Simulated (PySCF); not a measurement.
Species: C7H12O2.
SMILES with atom numbers: `[CH3:1][C:2](=[O:3])[O:4][CH2:5][CH:6]1[CH2:7][CH2:8][CH2:9]1`

Structure used (GFN2-xTB), in Å, numbered top down from 1:
```
atom  x, y, z in Å
C1     3.4827   -0.4469    0.4437
C2     2.1864   -0.1847   -0.2782
O3     1.8177   -0.7707   -1.2616
O4     1.5015    0.7954    0.3177
C5     0.2287    1.1513   -0.2252
C6    -0.9039    0.5005    0.5549
C7    -1.1582   -0.9955    0.2902
C8    -2.6388   -0.6868    0.0212
C9    -2.3219    0.8166    0.0471
H10    4.3000   -0.4426   -0.2729
H11    3.6452    0.3024    1.2112
H12    3.4383   -1.4349    0.8967
H13    0.1930    0.8474   -1.2767
H14    0.1656    2.2408   -0.1508
H15   -0.7747    0.7226    1.6160
H16   -0.6288   -1.3612   -0.5868
H17   -0.9556   -1.6621    1.1259
H18   -3.0345   -1.0671   -0.9175
H19   -3.2962   -0.9987    0.8299
H20   -2.3203    1.2701   -0.9421
H21   -2.9352    1.4211    0.7115
```

Definitions: NICS(0) = −σiso at the ring centroid; NICS(1) = −σiso and NICS(1)zz = −σzz at ±1 Å along the ring normal z. Level: GIAO PBE0/pcSseg-1 (PySCF, non-relativistic, gas phase) on the GFN2-xTB geometry, one conformer.

Ring bond lengths (Å), with Mayer bond orders in brackets: C6–C7 1.540 (1.00), C7–C8 1.536 (1.05), C8–C9 1.537 (1.05), C9–C6 1.539 (0.99).

Problem. Give the NICS values of each ring in ppm.

Solution. 
```json
{"ring": "C6–C7–C8–C9", "type": "4-membered carbocycle; formal bonds all single", "NICS(0)": "1.0", "NICS(1), two faces": "0.1 / 0.1", "NICS(1)zz, two faces": "3.8 / 5.4", "rms pucker (Å)": "0.06", "centre to ring atoms, mean (Å)": "1.09"}
```

Problem. What can be read from them?

Solution. 
- C6–C7–C8–C9: mean NICS(1)zz 4.6 ppm, deshielded. C6, C7, C8, C9 have four or more neighbours, and the NICS criterion for π rings isn't applied.

Problem. At the second NICS(1) probe listed for ring C6–C7–C8–C9, 1 Å off the ring, what do the in-plane components average?

Solution. The isotropic value is a third of the trace: (3 × 0.1 − (5.4))/2 = -2.6 ppm.

Problem. List the ring angles and the Hirshfeld charges of the ring atoms.

Solution. 
- C6–C7–C8–C9: C6 89.5° (-0.031 e), C7 89.7° (-0.077 e), C8 89.7° (-0.070 e), C9 89.7° (-0.069 e); sum 358.5° against 360° for a flat convex ring.

Time and hardware: the PBE0/pcSseg-1 NMR shielding run behind this (21 atoms in its input) needed 35 s of wall time on one thread of Arm Neoverse V2, with a peak memory of 0.96 GiB. The host was shared with other jobs, which can slow a run.
